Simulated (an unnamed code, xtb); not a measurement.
**Relative energy of two structures of CH4ClGaGe**

Structure I: a singlet given by its coordinates. Structure II: a singlet given by its coordinates. Both are isolated molecules in the gas phase, relaxed with PBE0-D3(BJ)/def2-SVP.

I (Å):

```xyz
8

C    -0.1873   -0.7589   -1.5282
Cl   -0.0232    0.5083    1.7883
Ga    0.2219    0.9017   -0.5659
Ge    0.6523    2.7981    0.8886
H    -0.0391   -0.6478   -2.6115
H     0.4609   -1.5647   -1.1509
H    -1.2341   -1.0392   -1.3324
H     2.1615    2.2559    0.7995
```

Close contacts (Å): C1–Ga3 1.96, Cl2–Ga3 2.40, Cl2–Ge4 2.55, Ga3–Ge4 2.43, C1–H5 1.10, C1–H6 1.10, C1–H7 1.10, Ge4–H8 1.61.

II (Å):

```xyz
8

C     1.0306   -0.5179   -2.5521
Cl   -1.4588    0.1174   -0.4171
Ga   -2.8190    1.0314   -2.4104
Ge   -0.1798    0.9989   -2.2117
H     1.7797   -0.2089   -3.2984
H     0.4754   -1.3785   -2.9502
H     1.5527   -0.8149   -1.6316
H     0.6808    2.0063   -1.3848
```

Close contacts (Å): C1–Ge4 1.97, Cl2–Ga3 2.58, Cl2–Ge4 2.37, Ga3–Ge4 2.65, C1–H5 1.10, C1–H6 1.10, C1–H7 1.10, Ge4–H8 1.56.

**Question.** Estimate which is lower in electronic energy at CCSD(T)/def2-SVP + ΔMP2/def2-TZVPP, and by roughly how much.

**Answer.** The CCSD(T)/def2-SVP + ΔMP2/def2-TZVPP calculation puts structure II lower, by 27.8 kJ/mol.

How the difference moves with the method:

| level | geometry | E(II) − E(I) (kJ/mol) | departure from the last row (kJ/mol) | job, with rough time for the two |
| --- | --- | --- | --- | --- |
| PBE0-D3(BJ)/def2-SVP | PBE0-D3(BJ)/def2-SVP | −27.5 | +0.4 | optimisation, 79 s |
| HF/def2-SVP | PBE0-D3(BJ)/def2-SVP | −36.7 | −8.9 | part of the CCSD(T) run |
| MP2/def2-SVP | PBE0-D3(BJ)/def2-SVP | −21.6 | +6.2 | part of the CCSD(T) run |
| CCSD(T)/def2-SVP | PBE0-D3(BJ)/def2-SVP | −26.6 | +1.2 | single point |
| CCSD(T)/def2-SVP + ΔMP2/def2-TZVPP | PBE0-D3(BJ)/def2-SVP | −27.8 |  | single point, 48 s |

The levels shown agree on the order. The largest departure from CCSD(T)/def2-SVP + ΔMP2/def2-TZVPP is that of HF/def2-SVP, 8.9 kJ/mol. Levels run at GFN2-xTB geometries aren't shown. The last row adds to CCSD(T) the change of the MP2 difference between the two basis sets, here −1.2 kJ/mol.

With harmonic frequencies from PBE0-D3(BJ)/def2-SVP (ideal gas, rigid rotor, one conformer each, 298.15 K, 1 atm): the zero-point term adds +3.5 kJ/mol; ΔH is −24.8 and ΔG −23.8 kJ/mol.

The correlated steps freeze 24 core orbitals; the filled d shell of Ga and Ge is correlated, in a basis made for valence electrons. Programs: unnamed code; the last row on 2 threads of Arm Neoverse V2 on a shared host.
